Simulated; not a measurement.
A set of 12 reactions (redistribution), with CCSD(T)/CBS values in kJ/mol:

| reaction | ΔE |
| --- | --- |
| `C[Si]1([AlH2])BC1` + `FC([SiH3])Br` → `C[Si]1(Br)BC1` + `F[CH]([AlH2])[SiH3]` | -109.1 |
| `O[CH2][SnH3]` + `C[SiH](F)[SiH2]Cl` → `Cl[SiH2][SnH3]` + `C[SiH](F)CO` | -56.2 |
| `C[O][Zn][CH3]` + `CB[CH2][AlH2]` → `[CH3][Zn][CH2][AlH2]` + `CBOC` | -83.6 |
| `[F][Sn]([F])([SiH3])[Cl]` + `ClC1O[SiH2]1` → `[SiH3]C1O[SiH2]1` + `[F][Sn]([F])([Cl])[Cl]` | -80.0 |
| `N[SiH]([SiH3])BF` + `[AlH2][SiH3]` → `F[BH][AlH2]` + `N[SiH]([SiH3])[SiH3]` | 19.3 |
| `[CH3][In]([Cl])[C]#N` + `[F][Au]` → `[CH3][In]([F])[C]#N` + `[Cl][Au]` | -85.9 |
| `PBS` + `S[PH][GaH2]` → `P[PH][GaH2]` + `SBS` | -40.0 |
| `[SiH3][NH][AlH][Cl]` + `[CH3][AlH][O][SiH2]C` → `[CH3][AlH][O][SiH2][SiH3]` + `C[NH][AlH][Cl]` | 146.3 |
| `[F][Al]([Br])[Br]` + `NC(=O)[SiH2]Cl` → `[Br][AlH][Br]` + `NC(=O)[SiH](F)Cl` | 40.9 |
| `[CH3][InH][Br]` + `O[SiH2][SiH2]P` → `[CH3][InH][PH2]` + `O[SiH2][SiH2]Br` | 29.4 |
| `[OH][GeH]([OH])[CH2]F` + `[BH2][SnH2][OH]` → `[OH][GeH]([OH])[OH]` + `[BH2][SnH2][CH2]F` | -23.9 |
| `N[SiH2][SiH2]N` + `N=CB(F)S` → `N=C[SiH2][SiH2]N` + `NB(F)S` | -62.3 |

Isolated molecules relaxed with PBE0-D4/def2-TZVP; ΔE leaves out vibrations. CCSD(T)/CBS adds triple-zeta CCSD(T) − MP2 to the extrapolated MP2 energy (def2 sets, frozen cores). This one scheme is used for every species. Functionals use def2-TZVPP. B3LYP here is the variant with VWN-RPA as its local correlation; programs differ in this. def2 core potentials past Kr. For Au, Br, Ga, Ge, In, Sn outer-core shells are correlated without core-valence functions, which leaves a few kJ/mol of doubt a bond. Scalar relativity is left out up to krypton. Each species was taken in one conformer, which may not be the lowest. Close contacts that the SMILES don't draw, and that count in the energies: Ga···S 2.53 Å in `S[PH][GaH2]`.

Task: Give the mean, mean absolute and largest difference (level minus CCSD(T)/CBS, kJ/mol) for: r2SCAN-D4, B3LYP-D4, ωB97M-V, PBE, B3LYP, MP2/def2-TZVPP, SCS-MP2/def2-TZVPP, CCSD/def2-TZVPP, CCSD(T)/def2-TZVPP, HF/def2-QZVPP, MP2/def2-QZVPP, SCS-MP2/def2-QZVPP, HF/CBS(def2), MP2/CBS(def2). (Estimate.)

Result: The calculation gave: 
```tsv
level	mean	mean absolute	largest
r2SCAN-D4	2.2	4.2	13.0
B3LYP-D4	1.1	3.5	10.7
ωB97M-V	-0.6	3.2	9.1
PBE	3.3	8.1	-25.6
B3LYP	1.3	3.7	13.3
MP2/def2-TZVPP	-1.8	3.6	10.1
SCS-MP2/def2-TZVPP	-0.9	2.5	7.1
CCSD/def2-TZVPP	-0.3	1.5	-4.6
CCSD(T)/def2-TZVPP	0.0	2.1	5.1
HF/def2-QZVPP	-2.0	6.9	-21.2
MP2/def2-QZVPP	-1.8	4.0	11.8
SCS-MP2/def2-QZVPP	-0.9	2.8	-9.6
HF/CBS(def2)	-1.9	7.0	-21.3
MP2/CBS(def2)	-1.8	4.2	12.2
```

The largest T1 diagnostic in the set is 0.030, for `[F][Au]` (customary mark 0.02).

CCSD(T)/CBS is a level of theory with its own doubt, and the functionals carry their triple-zeta basis error, so these figures describe this set and don't rank the functionals.

Wall times of runs on species here (2 to 14 atoms): PBE0-D4/def2-TZVPP single point (48 runs), 0.7 to 9 s each on 2 to 4 threads; B3LYP-D4/def2-TZVPP single point (48 runs), 0.8 to 11 s each on 2 to 4 threads; wB97M-V/def2-TZVPP single point (48 runs), 2.5 to 27 s each on 2 to 4 threads; CCSD(T)/def2-QZVPP single point (6 runs), 3.9 to 29 s each on 2 threads, plus one NVIDIA H100 GPU for 5 of the runs; PBE0-D4/def2-TZVP relaxation (48 runs), 2.6 s to 2.1 min each on 2 to 4 threads, plus one NVIDIA H100 GPU for 3 of the runs; PBE0-D4/def2-TZVP vibrational analysis (34 runs), 6.5 s to 4.8 min each on 2 to 4 threads, plus one NVIDIA H100 GPU for 3 of the runs. They ran on various AMD EPYC, Arm Neoverse and Intel Xeon processors (where recorded). Some hosts and some GPUs were shared with other jobs. The program was a development build.
